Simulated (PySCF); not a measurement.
## Partial charges of Al(py)F3

Al(py)F3, C5H5AlF3N.
Structure used (PBE0-D3(BJ)/def2-SVP), in Å, numbered top down from 1:
```xyz
15
C5H5AlF3N angstrom
Al    -0.004    0.013   -2.534
N     -0.001    0.002   -0.554
C      1.024    0.544    0.117
C      1.050    0.569    1.504
C     -0.014    0.000    2.202
C     -1.063   -0.581    1.493
C     -1.018   -0.567    0.106
H      1.832    0.948   -0.499
H      1.895    1.021    2.024
H     -0.022    0.004    3.295
H     -1.906   -1.049    2.005
H     -1.790   -1.023   -0.519
F      1.648   -0.025   -2.805
F     -0.745    1.434   -2.997
F     -0.918   -1.366   -2.795
```

Density: PBE0/pcSseg-1 (pcSseg-2 on Al) (PySCF); schemes: Mulliken, IAO, Hirshfeld and ESP-fitted. Geometry: PBE0-D3(BJ)/def2-SVP, one conformer, isolated molecule.

Which atoms carry the lowest charge in the Mulliken, IAO, Hirshfeld and ESP-fitted schemes?

The schemes don't all agree: Mulliken N2 (-0.718); IAO F15 (-0.605); Hirshfeld F14 (-0.331); ESP-fitted F14 (-0.524).

At which atom do the 4 schemes differ most?

At Al1: from +0.581 (Hirshfeld) to +1.500 e (IAO), 0.919 e apart.

Give the atomic charges in each scheme.

In e:

| atom | environment | Mulliken | IAO | Hirshfeld | ESP-fitted |
| --- | --- | --- | --- | --- | --- |
| Al1 | aluminium bonded to 3 F and N | +1.291 | +1.500 | +0.581 | +1.297 |
| N2 | nitrogen bonded to Al and 2 C | -0.718 | -0.243 | -0.062 | -0.381 |
| C3 | carbon bonded to C, N and H | +0.280 | +0.021 | +0.067 | +0.204 |
| C4 | carbon bonded to 2 C and H | -0.185 | -0.156 | -0.028 | -0.273 |
| C5 | carbon bonded to 2 C and H | +0.008 | -0.091 | 0.000 | +0.069 |
| C6 | carbon bonded to 2 C and H | -0.183 | -0.156 | -0.028 | -0.273 |
| C7 | carbon bonded to C, N and H | +0.278 | +0.021 | +0.066 | +0.198 |
| H8 | hydrogen on C3 | +0.157 | +0.190 | +0.080 | +0.116 |
| H9 | hydrogen on C4 | +0.129 | +0.176 | +0.072 | +0.175 |
| H10 | hydrogen on C5 | +0.129 | +0.174 | +0.073 | +0.130 |
| H11 | hydrogen on C6 | +0.129 | +0.176 | +0.072 | +0.176 |
| H12 | hydrogen on C7 | +0.159 | +0.191 | +0.079 | +0.119 |
| F13 | fluorine bonded to Al | -0.494 | -0.604 | -0.320 | -0.517 |
| F14 | fluorine bonded to Al | -0.485 | -0.594 | -0.331 | -0.524 |
| F15 | fluorine bonded to Al | -0.494 | -0.605 | -0.318 | -0.517 |

Mean size of the charges over all atoms: Mulliken 0.341 e, ESP-fitted 0.331 e, IAO 0.326 e, Hirshfeld 0.145 e. Each set sums to the total charge, 0, to within 0.001 e. The Mulliken scheme counts on each atom the diagonal of the density matrix times the overlap matrix over that atom's basis functions. The IAO scheme counts the electrons in orthogonalised intrinsic atomic orbitals, a minimal basis polarised so that it spans the occupied orbitals exactly.

How closely do the schemes follow one another over all atoms?

Correlation coefficient and root-mean-square difference: IAO with Hirshfeld 0.98, 0.284 e; Mulliken with ESP-fitted 0.98, 0.102 e; IAO with ESP-fitted 0.97, 0.118 e; Hirshfeld with ESP-fitted 0.96, 0.247 e; Mulliken with IAO 0.93, 0.175 e; Mulliken with Hirshfeld 0.92, 0.281 e.

Sum the charges by element, for elements with more than one atom.

| element | atoms | Mulliken | IAO | Hirshfeld | ESP-fitted |
| --- | --- | --- | --- | --- | --- |
| C | 5 | +0.198 | -0.362 | +0.076 | -0.074 |
| H | 5 | +0.702 | +0.907 | +0.375 | +0.717 |
| F | 3 | -1.473 | -1.802 | -0.969 | -1.559 |

The PBE0/pcSseg-1 Al:pcSseg-2 NMR shielding run behind this (15 atoms in its input) took 45 s on one thread of Arm Neoverse V1, with a peak memory of 1.1 GiB. The host was shared with other jobs, which can slow a run.
